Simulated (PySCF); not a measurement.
CH$_{6}$FNSi (SMILES CN[SiH2]F), singlet, geometry from GFN2-xTB. Base run: PySCF with M062X/6-31G.

Input for PySCF:
```python
from pyscf import gto, scf, dft, solvent

mol = gto.Mole()
mol.atom = '''
    Si    0.60350810   -0.48340982    0.38942581
    F     1.66975200    0.26330424   -0.57410972
    N    -0.91184733    0.29586112    0.47319382
    C    -1.87558842    0.38675835   -0.59922148
    H     0.43483522   -1.77760667   -0.24788201
    H     1.18705099   -0.41651110    1.71514311
    H    -1.07063913    0.99447121    1.18176898
    H    -2.89156213    0.33823689   -0.20081712
    H    -1.77029478    1.31594703   -1.16960752
    H    -1.72980964   -0.44811581   -1.28060731
'''
mol.basis = '6-31g'
mol.verbose = 4
mol.build()

mf = dft.RKS(mol)
mf.xc = 'm062x'
mf.kernel()
```

Each row names what was changed in the base input (with any setting that the change needs).

```csv
change,ΔE vs base (kJ/mol),dipole (D),HOMO-LUMO gap (eV)
base,0.00,2.53,10.60
model = C-PCM; solvent = acetonitrile,-21.23,2.92,10.45
model = IEF-PCM; solvent = 2-propanol,___,2.91,10.46
model = IEF-PCM; solvent = acetonitrile; r_probe = 0.5,___,___,10.51
model = IEF-PCM; solvent = acetonitrile; vdw_scale = 1.1,-28.5,2.97,10.45
model = IEF-PCM; solvent = acetonitrile; lebedev_order = 41,-21.05,2.92,10.45
model = IEF-PCM; solvent = acetonitrile; vdw_scale = 1.4,-12.32,2.83,10.48
model = IEF-PCM; solvent = methanol,-20.86,2.92,10.45
model = IEF-PCM; solvent = toluene,___,___,___
model = SS(V)PE; solvent = acetonitrile,-20.76,2.91,10.46
model = ddCOSMO; solvent = acetonitrile,-17.26,2.85,10.51
model = IEF-PCM; solvent = acetonitrile,-20.95,2.92,10.45
```

Problem. Fill in the missing entries.

Solution. 
- model = IEF-PCM; solvent = 2-propanol, ΔE vs base (kJ/mol): -20.17
- model = IEF-PCM; solvent = acetonitrile; r_probe = 0.5, ΔE vs base (kJ/mol): -9.04
- model = IEF-PCM; solvent = acetonitrile; r_probe = 0.5, dipole (D): 2.78
- model = IEF-PCM; solvent = toluene, ΔE vs base (kJ/mol): -10.29
- model = IEF-PCM; solvent = toluene, dipole (D): 2.73
- model = IEF-PCM; solvent = toluene, HOMO-LUMO gap (eV): 10.54

The base is the gas phase, so ΔE is the electrostatic part of solvation at a fixed geometry, without cavity and dispersion terms.
